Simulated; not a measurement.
Program: an electronic-structure code. Geometries: PBE0-D4/def2-TZVP. ΔE: electronic, gas phase. CBS: MP2 limit from def2 TZ/QZ plus the TZ coupled-cluster correction, frozen cores. Functionals use def2-TZVPP. One conformer a species, not always the lowest.

Consider the ligand exchange at the Si–N bond: `[SiH3][NH][AlH][Cl]` + `S[SiH]1CO1` → `[SiH3]S[SiH]1CO1` + `[NH2][AlH][Cl]`.

CCSD(T)/CBS gives -0.11 eV.

Question: Another level gave -0.06 eV. Which?
A. HF/def2-TZVPP
B. ωB97M-V/def2-TZVPP
C. PBE0-D4/def2-TZVPP
D. CCSD/def2-TZVPP

Answer: D. CCSD/def2-TZVPP -0.06, PBE0-D4 -0.18, HF/def2-TZVPP -0.02, ωB97M-V -0.11 eV.

Largest T1 diagnostic among the species: 0.013.

In def2-TZVPP, CCSD(T) changes the Hartree–Fock value by −0.06 eV (the triples alone add −0.02 eV) and MP2 changes it by −0.10 eV.

CCSD(T)/CBS has its own doubt, a few kJ/mol and more with outer-core shells, so smaller differences from it don't rank the levels.

Wall times of runs on species here: PBE0-D4/def2-TZVP vibrational analysis (3 runs), 23 s to 3.2 min each. They ran on 2 threads of Arm Neoverse V1 or Arm Neoverse V2 (where recorded). Some shared hosts; development build.
